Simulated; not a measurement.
A geometry optimisation was started from the structure below. [Si(Me)2]+ (intended: bonds 6 C–H, 2 C–Si), reference geometry (rough parent molecule geometry).

```xyz
9

Si    -0.0040     0.0024     1.2638
C      0.5968     1.3485     0.0193
H      0.0983     2.2965     0.2186
H      0.4246     1.0984    -1.0289
H      1.6641     1.5272     0.1445
C     -0.6067    -1.3539     0.0356
H      0.2426    -1.8372    -0.4495
H     -1.2455    -0.9486    -0.7502
H     -1.1702    -2.1334     0.5468
```
Charge +1, spin multiplicity 2.

Method: PBE0/def2-TZVP, unrestricted.

After 19 energy evaluations the energy has fallen by 0.54 eV and the intended bonds are there. The end point (C2): minimum.

Final geometry:
```xyz
9

Si    -0.4141     0.1815     0.8206
C      0.5964     1.4807     0.0149
H      0.4466     2.4701     0.4479
H      0.3788     1.4903    -1.0603
H      1.6497     1.1903     0.1465
C     -0.6275    -1.4667     0.0483
H      0.3329    -1.7986    -0.3647
H     -1.3313    -1.3360    -0.7877
H     -1.0314    -2.2117     0.7345
```

At the end point <S²> = 0.75. Bonds are judged by distance (1.2 times the sum of covalent radii, 1.32 for bridging hydrogen, 1.5 where pieces are held stiffly; atoms across a flat four-ring of two O, N, S or halogen bridges, and doubly bridged s-block atoms, are not joined).
